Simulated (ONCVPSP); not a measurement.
# Cutoff test, francium, ONCV

ONCVPSP 4.0.1 input, shortened (lines: element, Z, core and valence counts, functional; n l f; lmax; l rc ep ncon nbas qcut; lloc lpopt rc5 dvloc0; l nproj debl; icmod fcfact rcfact), PBE, fully relativistic:

```
  Fr 87.00   13    3        4      upf
    1    0    2.00
    2    0    2.00
    2    1    6.00
    3    0    2.00
    3    1    6.00
    3    2   10.00
    4    0    2.00
    4    1    6.00
    4    2   10.00
    4    3   14.00
    5    0    2.00
    5    1    6.00
    5    2   10.00
    6    0    2.00
    6    1    6.00
    7    0    0.75
    2
    0    2.70    0.00    3    7    5.30
    1    3.60    0.00    4    9    3.50
    2    3.05    0.34    5    8    3.70
    4    5    2.30    4.00
    0    2    3.60
    1    2    3.90
    2    3    0.60
    3    4.10    1.65
```

Open shells are filled in proportion to 2j + 1.

In the d channel the program set the typed energies aside and used 0.050, 0.650, 1.250 Ha (j = l + 1/2; the other j can differ).

For each optimised wave give the share of its norm inside rc, the residual kinetic energy above qcut (Ha) and the cutoffs (Ha) for errors of 10, 1, 0.1 and 0.01 mHa per electron.

```csv
wave,norm inside rc,residual KE,10 mHa,1 mHa,0.1 mHa,0.01 mHa
6s,0.934,8.8e-08,6.2,8.3,10.2,11.4
7s,0.050,2.0e-08,4.0,7.0,9.1,10.8
6p j=3/2,0.922,1.2e-07,2.2,3.1,3.7,4.3
p projector 2 j=3/2,0.162,3.8e-03,5.3,8.9,24.8,29.9
6p j=1/2,0.968,7.0e-07,2.9,3.9,4.7,5.3
p projector 2 j=1/2,0.176,1.8e-03,5.3,7.4,17.2,27.0
d projector 1 j=5/2,0.431,2.3e-05,1.9,2.8,5.1,8.9
d projector 2 j=5/2,0.306,2.0e-04,2.4,3.1,17.2,30.1
d projector 3 j=5/2,0.168,1.5e-03,2.9,8.3,33.9,40.4
d projector 1 j=3/2,0.459,3.5e-05,2.0,3.0,5.3,12.3
d projector 2 j=3/2,0.304,1.1e-04,2.5,3.5,7.3,28.6
d projector 3 j=3/2,0.168,9.7e-04,3.0,4.5,20.8,35.5
```

The occupied waves need 8.3 Ha and 10 Ha for 1 and 0.1 mHa. Note: ghosts flagged at negative energy: d5/2 at -36.2 eV, d3/2 at -627.8 eV; GHOST(+) flagged for d3/2 at 480.4 eV. A true bound ghost makes a file unfit for plane-wave use.

The ONCVPSP run behind this took 11 s of wall time on one thread (processor not recorded).
